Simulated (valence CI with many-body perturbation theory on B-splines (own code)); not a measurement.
Values are calculated unless marked as measured or tabulated.
**Sensitivity of CI+MBPT for Lr XXXII**

Level of theory: relativistic CI+MBPT: four valence electrons over a frozen Dirac-Fock core [Xe] 4f14, radial functions for each j: 6 s, 6 p, 5 d, 5 f, 1 g, with the one-electron correlation potential Σ1 (screened to all orders), the two-electron term Σ2, the three-electron term Σ3, Breit, model QED; selected single and double excitations, second order for the rest, scaled by the run's own slope (own B-spline code, finite nucleus).

The last digits are not significant, and no measured levels were compared; by estimate large intervals hold to a few tenths of a per cent, small ones and those within an open d or f shell to about a per cent. Only levels of the ground parity were solved; by the run's estimate the other parity begins above the list, which can be wrong where configurations are misplaced.

The reference run has the lowest level (5d3/2^4) J=0 and an ionisation energy of 985.638 eV. Its largest variational space holds 8480 state functions.

Levels are named by their leading jj configuration (3d3/2^4 stands for four electrons in 3d with j = 3/2), which in mixed levels can hold well under half, so a name can repeat and another be missing. Letters in brackets count levels of one name in rising energy.

Changed runs:
A. screening of Σ1 on → off
B. box radius (bohr) 5.889 → 3.12
C. hole-hole ladder in Σ2 on → off
D. box radius (bohr) 5.889 → 0.94 (bad on purpose)

Excitation energies of the reference run in cm⁻¹, and shifts in cm⁻¹:

```csv
Level,Reference,A,B,C,D
(5d3/2^3 5d5/2) J=1,165528,+493,+0.8,-1315,
(5d3/2^3 5d5/2) J=4,195056,+493,+1.2,-1830,
(5d3/2^3 5d5/2) J=2,199808,+504,+1.5,-869,
(5d3/2^3 5d5/2) J=3,206845,+500,+1.5,-1169,
(5d3/2^2 5d5/2^2) J=2 [a],351669,+968,+1.9,-1747,
(5d3/2^2 5d5/2^2) J=0 [a],351755,+978,+1.5,-1048,
(5d3/2^2 5d5/2^2) J=4 [a],360132,+985,+1.9,-2663,
(5d3/2^2 5d5/2^2) J=3 [a],362233,+984,+2.0,-2249,
(5d3/2^2 5d5/2^2) J=5,373333,+982,+2.2,-3260,
(5d3/2^2 5d5/2^2) J=1,381833,+984,+2.4,-895,
(5d3/2^2 5d5/2^2) J=6,382191,+984,+2.4,-3844,
(5d3/2^2 5d5/2^2) J=3 [b],389140,+975,+2.6,-1402,
Ionisation energy (eV),985.638,+0.316,+0.0025,-0.322,-73.373
```

A blank means that the level has no clear partner in that run.

Timing: 5 timed runs behind this took 37 to 58 s of wall time each (median 56 s), on one thread of Arm Neoverse V1. The hosts were shared, so the times are rough.
